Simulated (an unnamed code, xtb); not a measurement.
One start relaxed at several levels (xtb for GFN2-xTB, else the unnamed code in def2-TZVP; the unnamed code runs unrestricted): Al(Et)2, ligands placed rigidly round Al1: bent 120.

```xyz
15

Al    -0.2907    -0.6936    -0.6908
C     -0.0693     1.2694    -1.1794
C      1.1893     1.6145    -1.9905
H     -0.1171     1.9335    -0.3042
H     -0.9595     1.5303    -1.7835
H      1.2710     0.9730    -2.8671
H      2.0839     1.4671    -1.3865
H      1.1758     2.6508    -2.3267
C      0.1175    -1.3249     1.2044
C     -1.2039    -1.5961     1.9480
H      0.7055    -0.5915     1.7783
H      0.7234    -2.2447     1.2067
H     -1.7944    -2.3453     1.4166
H     -1.8039    -0.6857     2.0109
H     -1.0277    -1.9568     2.9638
```
Charge 0, spin multiplicity 2.

Bonds are judged by distance (1.2 times the sum of covalent radii, 1.32 for bridging hydrogen, 1.5 where pieces are held stiffly; atoms across a flat four-ring of two O, N, S or halogen bridges, and doubly bridged s-block atoms, are not joined).

The multiplicity alone is fixed; the levels may sit in different spatial states.

| level | first stationary point | lowering from it (kcal/mol) | final structure | point group | Al–C bonds (Å) | C–C bonds (Å) | C–H bonds (Å) | lowest mode (cm⁻¹) | rough cost (core-s, shared machine) |
|---|---|---|---|---|---|---|---|---|---|
| GFN2-xTB | minimum | 0.0 | same bonds, bent, 125° | C1 | 2.035 to 2.037 | 1.536 to 1.538 | 1.089 to 1.103 | 24 | - |
| PBE | very flat minimum (lowest mode 11 cm⁻¹; its symmetry is not resolved) | 0.0 | same bonds, bent, 118° | C1 | 1.999 to 2.002 | 1.533 to 1.537 | 1.100 to 1.107 | 11 | 1000 |
| PBE0 | minimum | 0.0 | (withheld) | (withheld) | (withheld) | (withheld) | (withheld) | 34 | 2000 |

Task: Estimate the withheld PBE0 entries.

Result: 
- PBE0, final structure: same bonds, bent, 117°
- PBE0, point group: C2
- PBE0, Al–C bonds (Å): 1.987
- PBE0, C–C bonds (Å): 1.530
- PBE0, C–H bonds (Å): 1.094 to 1.100

GFN2-xTB: This xTB method has no spin polarisation; the multiplicity only sets the occupations.
PBE, PBE0: At the end point <S²> = 0.75.
PBE0: Another start of this set ends 0.48 kcal/mol lower at this level (bent, 118°; that end against this one: another conformation, C–Al–C–C torsions 16/180° against 48°; C1).
